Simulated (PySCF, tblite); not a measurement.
Compound: C6H12N2Si.
Structure used (GFN2-xTB), in Å, numbered top down from 1:
```xyz
21
C6H12N2Si angstrom
C     -3.0800   -0.5924    0.5158
C     -1.8291   -0.9787    0.2817
N     -0.8630   -0.2774   -0.4012
C     -1.1452    1.0825   -0.7947
C      0.5225   -0.6278   -0.2294
C      1.3144   -0.3467   -1.4891
N      2.4700    0.1462   -1.4424
Si     2.9665    0.4956    0.2014
C      1.2522    0.0767    0.9353
H     -3.7668   -1.2559    1.0076
H     -3.4667    0.3666    0.2253
H     -1.4994   -1.9584    0.6042
H     -1.9872    1.0906   -1.4891
H     -1.4004    1.7191    0.0612
H     -0.2730    1.4976   -1.2968
H      0.5737   -1.7157   -0.0856
H      0.8619   -0.6035   -2.4426
H      3.3454    1.8996    0.2951
H      4.0149   -0.4312    0.6123
H      0.7093    0.9826    1.2022
H      1.2711   -0.5525    1.8217
```

Computed, not measured: PBE0/pcSseg-1 in PySCF (dipole) on a GFN2-xTB geometry, gas phase.

Masses are those of the commonest isotopes; rigid-rotor values at the optimised geometry. The values belong to one conformer with, in the numbering `[CH2:1]=[CH:2][N:3]([CH3:4])[C@H:5]1[CH:6]=[N:7][SiH2:8][CH2:9]1`, C1–C2–N3–C4 7°, C2–N3–C5–C6 149°, N3–C5–C6–N7 140°, C6–N7–Si8–C9 -7°, N7–Si8–C9–C5 13°, N3–C5–C9–Si8 -139°.

Problem. Give the principal moments of inertia and the rotational constants in cm⁻¹.

Solution. Ia = 143.49, Ib = 653.26, Ic = 691.31 u·Å²; 505379 MHz·u·Å²/I gives 3522, 773.6 and 731.0 MHz, that is A = 0.11748, B = 0.02581, C = 0.02439 cm⁻¹.

Problem. Classify the top.

Solution. A near-prolate asymmetric top; Ray's κ = -0.969.

Problem. What does the inertial defect say?

Solution. Not planar: Δ = Ic − Ia − Ib = -105.44 u·Å². For a rigid frame Δ = −2 Σ m c², so Σ m c² = 52.72 u·Å² lies off the ab plane: 19.14 from hydrogen and 33.58 from heavier atoms. The atom farthest from that plane is 1.99 Å away.

Problem. Give the other two planar moments, Paa and Pbb, and the rms extents of the mass along the axes.

Solution. Paa = Σ m a² = (Ib + Ic − Ia)/2 = 600.54 and Pbb = Σ m b² = (Ia + Ic − Ib)/2 = 90.77 u·Å². With the mass M = 140.08 u, the rms extents √(P/M) along a, b and c are 2.07, 0.80, 0.61 Å.

Problem. List the rotational levels J(Ka,Kc) to J = 5 (MHz).

Solution. Above 0(0,0):
J = 1: 1(0,1) 1505, 1(1,1) 4253, 1(1,0) 4296
J = 2: 2(0,2) 4514, 2(1,2) 7220, 2(1,1) 7348, 2(2,1) 15593, 2(2,0) 15593
J = 3: 3(0,3) 9026, 3(1,3) 11670, 3(1,2) 11925, 3(2,2) 20107, 3(2,1) 20109, 3(3,1) 33955, 3(3,0) 33955
J = 4: 4(0,4) 15039, 4(1,4) 17602, 4(1,3) 18028, 4(2,3) 26125, 4(2,2) 26132, 4(3,2) 39975, 4(3,1) 39975, 4(4,1) 59362, 4(4,0) 59362
J = 5: 5(0,5) 22553, 5(1,5) 25017, 5(1,4) 25656, 5(2,4) 33647, 5(2,3) 33664, 5(3,3) 47500, 5(3,2) 47500, 5(4,2) 66886, 5(4,1) 66886, 5(5,1) 91812, 5(5,0) 91812

Problem. Predict some low-J microwave lines.

Solution. The dipole components are |μa| = 0.25 D, |μb| = 1.26 D, |μc| = 0.22 D. Intensities carry the squares of the components, which stand as 0.04 : 1.00 : 0.03 (a : b : c). Some lines, for components of 0.1 D or more:

| type | branch | J(Ka,Kc) | MHz | lower level (cm⁻¹) |
| --- | --- | --- | --- | --- |
| c | Q | 2(1,2) ← 2(0,2) | 2706 | 0.151 |
| a | R | 2(1,2) ← 1(1,1) | 2967 | 0.142 |
| b | R | 4(0,4) ← 3(1,3) | 3370 | 0.389 |
| b | R | 1(1,1) ← 0(0,0) | 4253 | 0.000 |
| a | R | 3(0,3) ← 2(0,2) | 4512 | 0.151 |
| b | Q | 3(2,1) ← 3(1,2) | 8184 | 0.398 |
| b | R | 2(2,1) ← 1(1,0) | 11297 | 0.143 |
| c | R | 2(2,0) ← 1(1,0) | 11298 | 0.143 |
| b | R | 2(2,0) ← 1(1,1) | 11340 | 0.142 |
| b | Q | 4(3,1) ← 4(2,2) | 13843 | 0.872 |
| c | R | 3(3,0) ← 2(2,0) | 18362 | 0.520 |
| b | R | 3(3,0) ← 2(2,1) | 18363 | 0.520 |
| c | Q | 4(4,1) ← 4(3,1) | 19387 | 1.333 |
| b | R | 4(4,1) ← 3(3,0) | 25406 | 1.133 |
| b | R | 4(4,0) ← 3(3,1) | 25406 | 1.133 |

Its GFN2-xTB frequencies are all real (lowest 47 cm⁻¹). These are rigid-rotor constants of the computed structure; measured ground-state constants (B0) also hold zero-point vibration. A rigid rotor knows nothing of internal rotation, which can split or shift real lines. Quadrupole hyperfine structure (14N) is left out.

Wall time with 21 atoms in the input: PBE0/pcSseg-1 NMR shielding in PySCF, 61 s, on one thread of Arm Neoverse V1. Time covers all that its run computed. The hosts were shared with other jobs.
